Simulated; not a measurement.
The numbers below are computed, except where a source is named.
Species: Fl. Configuration: [Rn] 5f14 6d10 7s2 7p2 (a chosen configuration; the ground configuration is not known). Code: a radial shooting solver on a logarithmic mesh with Libxc functionals. Model: Dirac Kohn-Sham, AM05, spin-unpolarised, spherical densities, finite nucleus; open shells fill j = l - 1/2 first; Fermi nuclear charge, rms radius 6.1 fm (estimated from 0.836 A^(1/3) + 0.57 fm).

Radial electron density D(r) = 4 pi r^2 rho(r):

```
   r/bohr * D(r) (the largest magnitude, 236, reaches the edge; | marks zero)
 0.002325 |                                     *
 0.003227 |                                            *
 0.004516 |                                                *
 0.006268 |                                                *
 0.008772 |                                            *
  0.01227 |                                        *
  0.01704 |                                          *
  0.02384 |                                                  *
   0.0331 |                                                    *
  0.04632 |                                             *
   0.0643 |                                               *
  0.08998 |                                                      *
   0.1249 |                                          *
   0.1748 |                                        *
   0.2446 |                                      *
   0.3395 |                   *
   0.4751 |                 *
   0.6595 |            *
   0.9229 |      *
    1.281 |   *
    1.793 | *
    2.489 |*
    3.483 *
    4.873 *
    6.765 *
    9.467 *
```

D(r) has 5 maxima, at r = 0.00530, 0.0298, 0.0864, 0.205, 0.471 bohr, and minima at 0.0131, 0.0522, 0.149, 0.402 bohr, inside which lie 2.29, 10.47, 30.23, 63.75 electrons.

Run time: the run behind this needed 0.19 s (wall time) on one thread (processor not recorded).
